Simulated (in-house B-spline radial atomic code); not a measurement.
A calculation on Th8+: its settings, and results tabulated from the run. Level of theory: scalar-relativistic (X2C) TPSSh, spin-polarised, spherical fractional occupations, Fermi nucleus of rms radius 5.7848 fm; calculated with a B-spline radial code for spherical atoms.

Command:
```bash
python run_scf.py task.json out
```
Settings (nuclear radius in fm, mass in u):
```
Z                90
configuration    [Xe] 4f14 5d10 6s2 6p2
hamiltonian      x2c
method           tpssh
spin_polarised   True
nucleus          fermi
rms_radius       5.7848
atomic_mass      232.03805
speed_of_light   137.035999084
```

Output (hartree, bohr):
```
 radial grid: 67 intervals, B-splines of order 8, outer radius 22.069 bohr

 iter        energy (Eh)    residual
    1      -26440.580798    1.55e-01
    2      -26440.587777    2.40e-03
    3      -26440.587810    8.18e-04
    4      -26440.587811    3.59e-04
    5      -26440.587811    3.16e-05
    6      -26440.587811    5.16e-06
    7      -26440.587811    2.98e-06
    8      -26440.587811    6.11e-07

 total energy                    -26440.58781
 kinetic                           32022.0702
 electron-nucleus                 -67638.8647
 Hartree                            9638.0186
 exact exchange                      -45.5752
 exchange-correlation               -416.2366

 orbital      occ     eigenvalue          <r>       <r^2>       <1/r>       r_max
 1s up      1.000     -4030.7652    0.0131724 0.000249791     135.383    0.007385
 1s down    1.000     -4030.7604    0.0131724 0.000249791     135.383    0.007385
 2s up      1.000      -750.6937    0.0582158  0.00408821     32.2926     0.04972
 2s down    1.000      -750.6920    0.0582158   0.0040882     32.2925     0.04972
 2p up      3.000      -633.6659    0.0540478  0.00359681     24.0553     0.04157
 2p down    3.000      -633.6624    0.0540479  0.00359682     24.0552     0.04157
 3s up      1.000      -191.2034     0.152018   0.0266053     11.4322      0.1413
 3s down    1.000      -191.2007     0.152018   0.0266053     11.4321      0.1413
 3p up      3.000      -158.2751     0.155272   0.0280935     9.28381      0.1428
 3p down    3.000      -158.2717     0.155273   0.0280936     9.28372      0.1428
 3d up      5.000      -126.6019     0.142151    0.023634     8.42667       0.117
 3d down    5.000      -126.5992     0.142151   0.0236339     8.42667       0.117
 4s up      1.000       -50.9180     0.331603    0.124243     4.79114      0.3155
 4s down    1.000       -50.9136     0.331607    0.124244     4.79089      0.3155
 4p up      3.000       -40.0517     0.354744    0.143068      4.0324      0.3346
 4p down    3.000       -40.0470     0.354739     0.14306      4.0323      0.3346
 4d up      5.000       -28.1501     0.370496    0.158103       3.583      0.3393
 4d down    5.000       -28.1455     0.370461    0.158071     3.58325      0.3393
 5s up      1.000       -13.9521     0.698408    0.544962     2.07078      0.6614
 5s down    1.000       -13.9383     0.698601    0.545184     2.06978      0.6617
 5p up      3.000       -10.6030     0.780422    0.682945     1.74817        0.73
 5p down    3.000       -10.5900     0.780111    0.682066       1.748      0.7304
 4f up      7.000       -15.7031     0.370196    0.160921     3.22041      0.2965
 4f down    7.000       -15.6980     0.370133    0.160861     3.22083      0.2965
 5d up      5.000        -6.8006     0.918344    0.954871     1.43748      0.8306
 5d down    5.000        -6.7812     0.914397     0.94563      1.4427        0.83
 6s up      1.000        -4.9204      1.45009      2.3292    0.930369       1.381
 6s down    1.000        -4.8135      1.44298     2.31058    0.939565       1.372
 6p up      2.000        -3.9341      1.65596     3.03925    0.790266       1.577
```

Time taken, with all properties: 0.63 s on 1 thread of Arm Neoverse V2 (shared host).

Caution: exact exchange at fractional occupations of open shells leaves self-interaction of up to several eV.

One-electron X2C: radii and densities carry no picture-change correction, so inner-shell <1/r> comes out high (for 1s by about 2 % at Z = 33, 5 % at 54, 10 % at 75, 30 % at 118) and <r> low.
